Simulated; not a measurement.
`[CH3][GaH][SiH2]S` + `[SiH3]OCS` → `SCO[SiH2]S` + `[CH3][GaH][SiH3]`  (redistribution)

Computed with an electronic-structure code on PBE0-D4/def2-TZVP structures; ΔE is electronic, products minus reactants. CCSD(T)/CBS adds triple-zeta CCSD(T) − MP2 to the extrapolated MP2 energy (def2 sets, frozen cores). DFT in def2-TZVPP. For Ga outer-core shells are correlated without core-valence functions, which leaves a few kJ/mol of doubt a bond. Scalar relativity is left out up to krypton. One conformer a species, not always the lowest. Close contacts that the SMILES don't draw, and that count in the energies: S···Ga 2.84 Å in `[CH3][GaH][SiH2]S`.

```
             level  ΔE (kcal/mol)
              PBE0           -5.2
SCS-MP2/def2-TZVPP           -5.4
      HF/CBS(def2)           -8.1
    CCSD/CBS(def2)           -6.0
```

What does CCSD(T)/CBS give? (An estimate is asked.)

The program gave: -5.4 kcal/mol. The listed levels differ from it by 0.2, 0.0, -2.7, -0.6 kcal/mol.

Largest T1 diagnostic among the species: 0.013.

In def2-TZVPP, CCSD(T) changes the Hartree–Fock value by +2.5 kcal/mol (the triples alone add +0.6 kcal/mol) and MP2 changes it by +3.0 kcal/mol.

CCSD(T)/CBS has its own doubt, a few kJ/mol and more with outer-core shells, so smaller differences from it don't rank the levels.

Wall times of runs on species here (10 to 11 atoms): PBE0-D4/def2-TZVPP single point (4 runs), 2.6 to 4.9 s each; CCSD(T)/def2-TZVPP single point (4 runs), 63 s to 4.2 min each. They ran on 2 to 4 threads of various Arm Neoverse and Intel Xeon processors (where recorded). Some hosts were shared with other jobs. The program was a development build.
